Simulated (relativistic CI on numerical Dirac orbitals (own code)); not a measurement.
## Calculated levels, Ac4+

Method of calculation: Dirac-Coulomb-Breit CI, orbitals from a KLI potential per configuration, a model potential for QED, valence Slater integrals scaled by 0.85, P86 correlation energy added to each configuration (own radial code, finite nucleus).

Configuration list (outside the closed core [Xe] 4f14 5d10): 6s2.6p5, 6s2.6p4.6d, 6s.6p6, 6s2.6p4.5f, 6s2.6p4.6f, 6s2.6p4.7s, 6s.6p5.6d, 6s2.6p4.7p, 6s2.6p3.5f.6d, 6s2.6p4.7d, 6s.6p5.6f, 6s2.6p4.8s, 6s2.6p4.8p, 6s.6p5.5f, 6s2.6p4.5g, 6s2.6p4.7f, 6s2.6p4.8d, 6s2.6p4.9s, 6s2.6p4.9p, 6s2.6p3.5f.7s, 6s2.6p3.6d.6f, 6p6.7s, 6s.6p4.5f2, 6s2.6p3.5f.5g, 6s.6p5.7s, 6s.6p4.6d.7s, 6s2.6p3.6d2, 6s2.6p2.6d3, 6s2.6p2.5f.6d2, 6s2.6p2.6d2.6f, 6s2.6p2.6d2.7s, 6s.6p3.6d3, 6p5.5f2, 6p4.5f2.6d, 6p4.5f3, 6p4.5f2.6f, 6p4.5f2.7s. Double excitations out of closed p, d and f shells are left out; levels of such configurations are missing from the list, as are those of other unlisted configurations, and high levels can miss mixing partners. These lack a partner that the ground configuration has and come out too high: 6s2.6p4.7p, 6s2.6p4.7d, 6s.6p5.6f, 6s2.6p4.8s, 6s2.6p4.8p.

The lowest level is 6s2.6p5 2P°_3/2, with 98 % of that term; Hund's rules for 6s2.6p5 give 2P° with J = 3/2, in agreement.

```
No.  Configuration  Term     J   E (eV)   %  Next component (%)  Landé g  Lifetime (s)
  1        6s2.6p5   2P°   3/2   0.0000  98   1 6s2.6p3.6d2 2P°    1.334              
  2        6s2.6p5   2P°   1/2   7.2930  97    1 6s2.6p4.5f 2P°    0.665      2.64e-04
  3     6s2.6p4.5f   4F°   5/2  18.6400  50              32 2F°    1.013      8.60e-02
  4     6s2.6p4.5f   4F°   7/2  18.7614  61              16 2F°    1.182      2.22e-03
  5     6s2.6p4.5f   2D°   3/2  18.9662  41              34 4F°    0.762      5.03e-03
  6     6s2.6p4.5f   4F°   9/2  19.0734  56              24 4G°    1.248      3.24e+00
  7     6s2.6p4.6d    4D   3/2  19.3967  41               29 2D    1.182      2.47e-08
  8     6s2.6p4.6d    4D   5/2  19.4822  54               17 2D    1.276      2.03e-08
  9     6s2.6p4.5f   4G°  11/2  19.5767  70              29 2H°    1.220      2.42e+00
 10     6s2.6p4.6d    4P   1/2  19.6122  36               34 2P    1.400      2.36e-09
 11     6s2.6p4.5f   2G°   9/2  19.6162  52              31 2H°    1.063      1.54e+01
 12     6s2.6p4.5f   4D°   1/2  19.6322  69              29 2P°    0.202      4.71e-05
 13     6s2.6p4.6d    4D   7/2  19.8015  47               30 4F    1.297              
 14     6s2.6p4.6d    4F   9/2  20.3008  71               27 2G    1.272      1.95e-06
 15     6s2.6p4.5f   2P°   3/2  20.3042  33              33 4D°    1.112      1.60e-05
 16     6s2.6p4.6d    2P   1/2  20.3298  37               29 2S    1.493      5.22e-10
 17     6s2.6p4.5f   2F°   5/2  20.3656  45              31 4D°    1.071      1.82e-05
 18     6s2.6p4.6d    2F   7/2  20.4183  56               26 2G    1.109      2.22e-06
 19     6s2.6p4.5f   2F°   7/2  20.9281  49              29 2G°    1.077      1.07e-05
 20     6s2.6p4.6d    2D   3/2  21.2459  50               24 4P    1.065      2.12e-09
 21     6s2.6p4.5f   2F°   7/2  21.6572  50              21 4D°    1.153      6.11e-06
 22     6s2.6p4.5f   2F°   5/2  21.6636  40              30 4G°    0.865      7.92e-06
 23     6s2.6p4.6d    2D   5/2  22.2498  32               24 4P    1.286      3.71e-09
 24     6s2.6p4.6d    2D   3/2  22.5997  33               23 4F    0.949      2.66e-10
 25     6s2.6p4.7s    4P   5/2  23.0798  32    28 6s2.6p4.6d 2D    1.302      3.94e-10
 26     6s2.6p4.7s    4P   5/2  23.2854  26    20 6s2.6p4.6d 2D    1.239      5.89e-11
 27     6s2.6p4.7s    2P   3/2  23.8054  47               22 2D    1.236      4.86e-11
 28         6s.6p6    2S   1/2  24.7406  26    25 6s2.6p4.6d 4P    2.041      2.23e-09
 29     6s2.6p4.7s    2S   1/2  25.1351  35               22 4P    2.049      1.18e-10
 30     6s2.6p4.5f   4F°   3/2  25.2434  64              25 2D°    0.573      1.29e-06
 31     6s2.6p4.5f   4F°   5/2  26.0459  33              20 2F°    1.014      8.26e-07
 32     6s2.6p4.5f   4G°   9/2  26.0658  44              35 4F°    1.216      5.82e-07
 33     6s2.6p4.6d    4D   1/2  26.0965  74               17 2P    0.289      2.00e-08
 34     6s2.6p4.5f   4G°   7/2  26.6383  52              27 2F°    1.037      1.11e-06
 35     6s2.6p4.6d    4D   3/2  26.7195  38               19 4F    1.057      7.05e-08
 36     6s2.6p4.5f   2H°   9/2  26.7931  63              26 2G°    0.990      3.51e-06
 37     6s2.6p4.5f   2D°   5/2  26.9671  63              22 4D°    1.174      1.39e-07
 38     6s2.6p4.5f   2G°   7/2  27.0586  50              38 4D°    1.129      2.25e-07
 39     6s2.6p4.5f   2H°  11/2  27.1228  70              29 4G°    1.144      2.83e-06
 40     6s2.6p4.5f   2P°   1/2  27.1545  68              30 4D°    0.461      1.34e-07
 41     6s2.6p4.5f   2P°   3/2  27.1619  57              30 4D°    1.231      1.04e-07
 42     6s2.6p4.6d    4F   7/2  27.2909  47               34 4D    1.281      3.48e-07
 43     6s2.6p4.6d    4F   5/2  27.5051  41               26 2D    1.072      3.84e-10
 44     6s2.6p4.6d    2G   7/2  27.7803  57               29 2F    1.010      1.20e-07
 45     6s2.6p4.5f   2F°   7/2  27.8058  77              13 4F°    1.173      8.96e-08
```

Energies count from the lowest computed level; ° marks odd parity; lifetimes are radiative, by E1, M1, E2 decay to levels of this space only; some are left blank where a channel outside the calculation adds to the decay or the decay crosses a small, uncertain gap.

The mean weight of the leading LS term, summed over parents, in these 45 levels is 52 %, and that of the leading jj configuration (from the same eigenvectors) 79 %, so jj coupling describes them better and the LS labels are nominal.

At this charge configurations can still be misplaced by up to about 7 % of their energy. Levels and lines within the n = 5 or 6 shells can be off by up to 10 % or somewhat more, and those that change n by about 2 %, since core polarisation is missing. Levels that differ in their count of f electrons can be misplaced by several ten thousand cm⁻¹, since the correlation energy of f electrons is missing or only estimated; rates across such gaps can be off by orders of magnitude.

LS names give the leading component of a level, which can be under half, so a name can repeat, a term be missing and a line seem to break the LS rules.

Timing: the run behind this needed 17 s on one thread of Intel Xeon Platinum 8375C (Ice Lake). The host was shared, so the time is rough.
